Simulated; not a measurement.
C₃H₉CuOS⁺, that is Cu(SMe2)(OMe) with one electron fewer. Total charge 1; doublet. Geometry r2SCAN-D4/def2-SVP, that of the neutral singlet; atoms count from 1.

```xyz
15

Cu   -0.3640    0.1108   -0.6805
S     0.2912   -1.0644    0.9739
C    -0.3689   -0.2447    2.4641
C     2.0647   -0.6899    1.1810
H    -0.1038    0.8218    2.4708
H     0.0177   -0.7475    3.3632
H    -1.4613   -0.3500    2.4248
H     2.2285    0.3952    1.2407
H     2.4446   -1.1915    2.0836
H     2.5768   -1.0890    0.2953
O    -0.8638    1.1869   -1.9948
C    -1.4713    0.7946   -3.1724
H    -0.8496    0.1170   -3.8058
H    -1.6934    1.6804   -3.8091
H    -2.4474    0.2703   -3.0350
```

(1) Estimate the Mulliken populations from the PBE0/def2-TZVP orbitals of the program.

(2) Where does the spin sit?

(3) And the Mayer bond orders between heavy atoms (over 0.3)?

Answers

(1) 
```
atom  charge (e)  spin (α − β)  d electrons
 Cu1        0.26          0.18         9.69
  S2        0.15         -0.01            –
  C3       -0.36          0.00            –
  C4       -0.36          0.00            –
  H5        0.18          0.00            –
  H6        0.19          0.00            –
  H7        0.18          0.00            –
  H8        0.18          0.00            –
  H9        0.19          0.00            –
 H10        0.18          0.00            –
 O11       -0.18          0.71            –
 C12       -0.20         -0.02            –
 H13        0.20          0.07            –
 H14        0.18          0.00            –
 H15        0.20          0.07            –
```
Mulliken values depend strongly on the basis.

(2) Summed by element: Cu 0.18, S -0.01, C -0.02, H 0.14, O 0.71, of 1 unpaired in all. Largest on single atoms: O11 0.71, Cu1 0.18, H13 0.07.

(3) Cu1–S2 0.88 (2.13 Å); Cu1–O11 0.88 (1.77 Å); S2–C3 0.97 (1.82 Å); S2–C4 0.97 (1.82 Å); O11–C12 0.96 (1.38 Å).
